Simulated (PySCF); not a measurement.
Level of theory: PySCF 2.14.0 with B3LYP-D3(BJ)/def2-TZVP.

```python
import json, numpy as np
from pyscf import gto, dft
from fastk import lowrank_exchange
atoms = """
N     -1.644620    -0.361101    -0.195201
C     -0.457740    -0.146506     0.408714
C      0.720809     0.185526    -0.192172
Si     2.192690     0.420289     0.877769
H     -2.463827    -0.602372     0.331536
H     -1.733982    -0.282766    -1.193666
H     -0.491040    -0.261374     1.489545
H      0.711470     0.290713    -1.275794
H      3.166240     0.757591    -0.250732
"""
def scf(charge, spin, dm0=None):
    mol = gto.M(atom=atoms, basis='def2-tzvp', ecp={}, charge=charge, spin=spin, verbose=4, max_memory=4298)
    mf = dft.KS(mol, xc='b3lyp').density_fit(auxbasis="def2-universal-jkfit")
    mf.disp = 'd3bj'
    mf.grids.level = 3
    mf.conv_tol = 1e-8
    mf.max_cycle = 60
    mf.kernel(dm0)
    if not mf.converged:
        mf = mf.newton().run(mf.mo_coeff, mf.mo_occ).undo_soscf()
    return mf
mf = scf(0, 0)
lowrank_exchange(mf)  # same exchange matrices as the stock routine, built faster for response steps
e, occ = np.ravel(mf.mo_energy), np.ravel(mf.mo_occ)
ev = 27.211386245988
occupied, empty = np.sort(e[occ > 0]) * ev, np.sort(e[occ == 0]) * ev
print("highest occupied levels (eV):", np.round(occupied[-6:], 3))
print("lowest empty levels (eV):", np.round(empty[:6], 3))
res = dict(converged=bool(mf.converged), energy=mf.e_tot, dispersion=float(mf.get_dispersion()) if mf.do_disp() else 0.0, nlc=bool(mf.do_nlc()), nao=mf.mol.nao, cycles=mf.cycles,
           occupied=occupied[-8:].tolist(), empty=empty[:8].tolist(), dipole=mf.dip_moment().tolist(), s2=float(mf.spin_square()[0]),
           mulliken=mf.mulliken_pop(verbose=3)[1].tolist(), meta_lowdin=mf.mulliken_meta(verbose=3)[1].tolist())
mf.grids = dft.gen_grid.Grids(mf.mol).set(level=1).build()  # coarser grid for the response steps
for singlet, n in ((True, 6), (False, 3)):
    td = mf.TDA(); td.singlet = singlet; td.nstates = n; td.conv_tol = 1e-4; td.kernel(); td.analyze(verbose=3)
    res["singlets" if singlet else "triplets"] = dict(e=(td.e * ev).tolist(), converged=np.ravel(td.converged).tolist(), f=td.oscillator_strength().tolist() if singlet else None)
dm = mf.make_rdm1()
res["vertical"] = []
for charge, spin in [(1, 1)]:
    ion = scf(charge, spin, np.array([dm / 2, dm / 2]) if dm.ndim == 2 else dm.sum(0))
    res["vertical"].append(dict(charge=charge, spin=spin, energy=ion.e_tot, converged=bool(ion.converged), s2=float(ion.spin_square()[0]), homo=float(np.ravel(ion.mo_energy)[np.ravel(ion.mo_occ) > 0].max() * ev)))
json.dump(res, open("result.json", "w"))
```

Output (fastk is a local helper that only speeds up exchange builds; the second block of atomic charges is the meta-Löwdin one):

```
nuclear repulsion = 135.498314775908
number of shells = 66
number of NR pGTOs = 241
number of NR cGTOs = 160
basis = def2-tzvp
ecp = {}

******** <class 'pyscf.df.df_jk.DFRKS'> ********
method = DFRKS
initial guess = minao
damping factor = 0
level_shift factor = 0
DIIS = <class 'pyscf.scf.diis.CDIIS'>
diis_start_cycle = 1
diis_space = 8
diis_damp = 0
SCF conv_tol = 1e-08
SCF conv_tol_grad = None
SCF max_cycles = 60
direct_scf = False
XC library pyscf.dft.libxc version 7.1.2
    S. Lehtola, C. Steigemann, M. J. T. Oliveira, and M. A. L. Marques,  SoftwareX 7, 1–5 (2018)
XC functionals = b3lyp
    P. J. Stephens, F. J. Devlin, C. F. Chabalowski, and M. J. Frisch,  J. Phys. Chem. 98, 11623 (1994)
radial grids:
    Treutler-Ahlrichs [JCP 102, 346 (1995); DOI:10.1063/1.469408] (M4) radial grids

becke partition: Becke, JCP 88, 2547 (1988); DOI:10.1063/1.454033
grids dens level: 3
symmetrized grids: False
small_rho_cutoff = 0
Initial guess from minao.
tot grids = 110360
******** <class 'pyscf.df.df.DF'> ********
auxbasis = def2-universal-jkfit
Calc dispersion correction with DFTD3.
Parameters: xc=b3lyp, version=d3bj, atm=False
init E= -423.778618392508
  HOMO = -0.231105498228363  LUMO = -0.120964678538424  gap/eV = 2.99708
cycle= 1 E= -423.436636111084  delta_E= 0.342  |g|= 0.472  |ddm|= 2.22
  HOMO = -0.163972795455964  LUMO = -0.0422973226806889  gap/eV = 3.31096
cycle= 2 E= -423.36624223716  delta_E= 0.0704  |g|= 0.668  |ddm|= 1.07
  HOMO = -0.195157049315942  LUMO = -0.0659048430467202  gap/eV = 3.51713
cycle= 3 E= -423.492918292535  delta_E= -0.127  |g|= 0.0981  |ddm|= 0.688
  HOMO = -0.201663779466447  LUMO = -0.0710001585729216  gap/eV = 3.55554
cycle= 4 E= -423.494910209614  delta_E= -0.00199  |g|= 0.0448  |ddm|= 0.0913
  HOMO = -0.204636872756591  LUMO = -0.0710640425086666  gap/eV = 3.63470
cycle= 5 E= -423.495286103412  delta_E= -0.000376  |g|= 0.0138  |ddm|= 0.0404
  HOMO = -0.202355256565969  LUMO = -0.0697344927290793  gap/eV = 3.60879
cycle= 6 E= -423.495350580611  delta_E= -6.45e-05  |g|= 0.00309  |ddm|= 0.0192
  HOMO = -0.202674942942235  LUMO = -0.0699340164437778  gap/eV = 3.61206
cycle= 7 E= -423.495352971579  delta_E= -2.39e-06  |g|= 0.000938  |ddm|= 0.00367
  HOMO = -0.202671533003883  LUMO = -0.0699807437784408  gap/eV = 3.61070
cycle= 8 E= -423.495353159701  delta_E= -1.88e-07  |g|= 0.000254  |ddm|= 0.000701
  HOMO = -0.202662388027147  LUMO = -0.0699666592160995  gap/eV = 3.61083
cycle= 9 E= -423.495353176272  delta_E= -1.66e-08  |g|= 5.3e-05  |ddm|= 0.000248
  HOMO = -0.202668343766266  LUMO = -0.0699691768893587  gap/eV = 3.61093
cycle= 10 E= -423.495353177027  delta_E= -7.56e-10  |g|= 1.3e-05  |ddm|= 8.73e-05
  HOMO = -0.202669632683484  LUMO = -0.069969362962393  gap/eV = 3.61096
Extra cycle  E= -423.495353176978  delta_E= 4.92e-11  |g|= 1.9e-05  |ddm|= 4.24e-05
converged SCF energy = -423.495353176978
highest occupied levels (eV): [-12.488 -10.681 -10.459  -8.304  -6.531  -5.515]
lowest empty levels (eV): [-1.904  0.269  0.595  1.089  1.325  2.47 ]
Calc dispersion correction with DFTD3.
Parameters: xc=b3lyp, version=d3bj, atm=False
Dipole moment(X, Y, Z, Debye): -4.81819, -0.98316, -1.32019
 ** Mulliken atomic charges  **
charge of    0N =     -0.38539
charge of    1C =      0.09481
charge of    2C =     -0.31058
charge of    3Si =      0.00446
charge of    4H =      0.24054
charge of    5H =      0.23592
charge of    6H =      0.12283
charge of    7H =      0.09504
charge of    8H =     -0.09762
 ** Mulliken atomic charges  **
charge of    0N =     -0.37983
charge of    1C =      0.07300
charge of    2C =     -0.44239
charge of    3Si =      0.14823
charge of    4H =      0.25171
charge of    5H =      0.24955
charge of    6H =      0.12066
charge of    7H =      0.10256
charge of    8H =     -0.12350
tot grids = 34256

******** <class 'pyscf.tdscf.rks.TDA'> for <class 'pyscf.df.df_jk.DFRKS'> ********
nstates = 6 singlet
deg_eia_thresh = 1.000e-03
wfnsym = None
conv_tol = 0.0001
eigh lindep = 1e-12
eigh level_shift = 0
eigh max_cycle = 100

Excitation energies (eV)
[2.77927409 4.64186131 5.11085647 5.24558713 5.25375891 5.80829001]

** Singlet excitation energies and oscillator strengths **
Excited State   1:      2.77927 eV    446.10 nm  f=0.0213
Excited State   2:      4.64186 eV    267.10 nm  f=0.2829
Excited State   3:      5.11086 eV    242.59 nm  f=0.0016
Excited State   4:      5.24559 eV    236.36 nm  f=0.0348
Excited State   5:      5.25376 eV    235.99 nm  f=0.1258
Excited State   6:      5.80829 eV    213.46 nm  f=0.0002

******** <class 'pyscf.tdscf.rks.TDA'> for <class 'pyscf.df.df_jk.DFRKS'> ********
nstates = 3 triplet
deg_eia_thresh = 1.000e-03
wfnsym = None
conv_tol = 0.0001
eigh lindep = 1e-12
eigh level_shift = 0
eigh max_cycle = 100

Excitation energies (eV)
[1.70390735 3.01593698 4.71004263]

** Triplet excitation energies and oscillator strengths **
Excited State   1:      1.70391 eV    727.65 nm  f=0.0000
Excited State   2:      3.01594 eV    411.10 nm  f=0.0000
Excited State   3:      4.71004 eV    263.23 nm  f=0.0000

nuclear repulsion = 135.498314775908
number of shells = 66
number of NR pGTOs = 241
number of NR cGTOs = 160
basis = def2-tzvp
ecp = {}

******** <class 'pyscf.df.df_jk.DFUKS'> ********
method = DFUKS
initial guess = minao
damping factor = 0
level_shift factor = 0
DIIS = <class 'pyscf.scf.diis.CDIIS'>
diis_start_cycle = 1
diis_space = 8
diis_damp = 0
SCF conv_tol = 1e-08
SCF conv_tol_grad = None
SCF max_cycles = 60
direct_scf = False
number electrons alpha = 19  beta = 18
XC library pyscf.dft.libxc version 7.1.2
    S. Lehtola, C. Steigemann, M. J. T. Oliveira, and M. A. L. Marques,  SoftwareX 7, 1–5 (2018)
XC functionals = b3lyp
    P. J. Stephens, F. J. Devlin, C. F. Chabalowski, and M. J. Frisch,  J. Phys. Chem. 98, 11623 (1994)
radial grids:
    Treutler-Ahlrichs [JCP 102, 346 (1995); DOI:10.1063/1.469408] (M4) radial grids

becke partition: Becke, JCP 88, 2547 (1988); DOI:10.1063/1.454033
grids dens level: 3
symmetrized grids: False
small_rho_cutoff = 0
tot grids = 110360
******** <class 'pyscf.df.df.DF'> ********
auxbasis = def2-universal-jkfit
Calc dispersion correction with DFTD3.
Parameters: xc=b3lyp, version=d3bj, atm=False
init E= -423.495353176978
  alpha nocc = 19  HOMO = -0.20266805478369  LUMO = -0.0699694546435765
  beta  nocc = 18  HOMO = -0.240026438897804  LUMO = -0.202668054783683

WARN: HOMO -0.20266805478369 >= LUMO -0.202668054783683

cycle= 1 E= -423.168857667566  delta_E= 0.326  |g|= 0.186  |ddm|= 0.735
  alpha nocc = 19  HOMO = -0.456936222705476  LUMO = -0.330126025385493

WARN: beta  nocc = 18  HOMO -0.450673969091851 >= LUMO -0.450170303104986

WARN: HOMO -0.450673969091851 >= LUMO -0.450170303104986

cycle= 2 E= -423.129997631467  delta_E= 0.0389  |g|= 0.322  |ddm|= 0.738
  alpha nocc = 19  HOMO = -0.460808271136436  LUMO = -0.297796810100238
  beta  nocc = 18  HOMO = -0.459140684543016  LUMO = -0.390062382312784
  HOMO = -0.459140684543  LUMO = -0.390062382313  gap/eV = 1.87972
cycle= 3 E= -423.204680159237  delta_E= -0.0747  |g|= 0.0986  |ddm|= 0.364
  alpha nocc = 19  HOMO = -0.44028709222286  LUMO = -0.283340510217869
  beta  nocc = 18  HOMO = -0.438524430640754  LUMO = -0.373366479973775
  HOMO = -0.438524430641  LUMO = -0.373366479974  gap/eV = 1.77304
cycle= 4 E= -423.2089731535  delta_E= -0.00429  |g|= 0.0177  |ddm|= 0.0682
  alpha nocc = 19  HOMO = -0.441524143295176  LUMO = -0.280410156377506
  beta  nocc = 18  HOMO = -0.440330695661842  LUMO = -0.367492217352591
  HOMO = -0.440330695662  LUMO = -0.367492217353  gap/eV = 1.98204
cycle= 5 E= -423.209088908609  delta_E= -0.000116  |g|= 0.0121  |ddm|= 0.0225
  alpha nocc = 19  HOMO = -0.440794688547548  LUMO = -0.280637109870028
  beta  nocc = 18  HOMO = -0.439679386222934  LUMO = -0.36719539653518
  HOMO = -0.439679386223  LUMO = -0.367195396535  gap/eV = 1.97239
cycle= 6 E= -423.209162660477  delta_E= -7.38e-05  |g|= 0.00336  |ddm|= 0.00989
  alpha nocc = 19  HOMO = -0.440881115289628  LUMO = -0.280631888241107
  beta  nocc = 18  HOMO = -0.439993158810694  LUMO = -0.366984241309744
  HOMO = -0.439993158811  LUMO = -0.36698424131  gap/eV = 1.98667
cycle= 7 E= -423.209169897396  delta_E= -7.24e-06  |g|= 0.00182  |ddm|= 0.00417
  alpha nocc = 19  HOMO = -0.440755290373396  LUMO = -0.280533426897289
  beta  nocc = 18  HOMO = -0.439964821974087  LUMO = -0.366910009544654
  HOMO = -0.439964821974  LUMO = -0.366910009545  gap/eV = 1.98792
cycle= 8 E= -423.209172132593  delta_E= -2.24e-06  |g|= 0.00062  |ddm|= 0.00165
  alpha nocc = 19  HOMO = -0.440759517227207  LUMO = -0.280486216885432
  beta  nocc = 18  HOMO = -0.440099656944554  LUMO = -0.366815065829073
  HOMO = -0.440099656945  LUMO = -0.366815065829  gap/eV = 1.99418
cycle= 9 E= -423.209173018213  delta_E= -8.86e-07  |g|= 0.000292  |ddm|= 0.00141
  alpha nocc = 19  HOMO = -0.440698998280517  LUMO = -0.280433004894846
  beta  nocc = 18  HOMO = -0.440135399050789  LUMO = -0.366782899609483
  HOMO = -0.440135399051  LUMO = -0.366782899609  gap/eV = 1.99602
cycle= 10 E= -423.209173396558  delta_E= -3.78e-07  |g|= 0.000141  |ddm|= 0.00105
  alpha nocc = 19  HOMO = -0.440659936104176  LUMO = -0.280397673514472
  beta  nocc = 18  HOMO = -0.440184100063497  LUMO = -0.366797368130086
  HOMO = -0.440184100063  LUMO = -0.36679736813  gap/eV = 1.99695
cycle= 11 E= -423.209173533087  delta_E= -1.37e-07  |g|= 0.000101  |ddm|= 0.000947
  alpha nocc = 19  HOMO = -0.440655321173075  LUMO = -0.280378927052546
  beta  nocc = 18  HOMO = -0.44020045450258  LUMO = -0.366777045103916
  HOMO = -0.440200454503  LUMO = -0.366777045104  gap/eV = 1.99795
cycle= 12 E= -423.209173546826  delta_E= -1.37e-08  |g|= 3.54e-05  |ddm|= 0.000216
  alpha nocc = 19  HOMO = -0.440650078430039  LUMO = -0.280371966405752
  beta  nocc = 18  HOMO = -0.440204764176627  LUMO = -0.3667753998362
  HOMO = -0.440204764177  LUMO = -0.366775399836  gap/eV = 1.99811
cycle= 13 E= -423.209173548917  delta_E= -2.09e-09  |g|= 1.01e-05  |ddm|= 9.87e-05
  alpha nocc = 19  HOMO = -0.440649742335481  LUMO = -0.280373880818647
  beta  nocc = 18  HOMO = -0.440205660480878  LUMO = -0.366778663929836
  HOMO = -0.440205660481  LUMO = -0.36677866393  gap/eV = 1.99805
Extra cycle  E= -423.209173549147  delta_E= -2.3e-10  |g|= 1.04e-05  |ddm|= 3.65e-05
converged SCF energy = -423.209173549147  <S^2> = 0.75999936  2S+1 = 2.0099745
```

Cost: about 2.5 core-minutes (a rough figure).
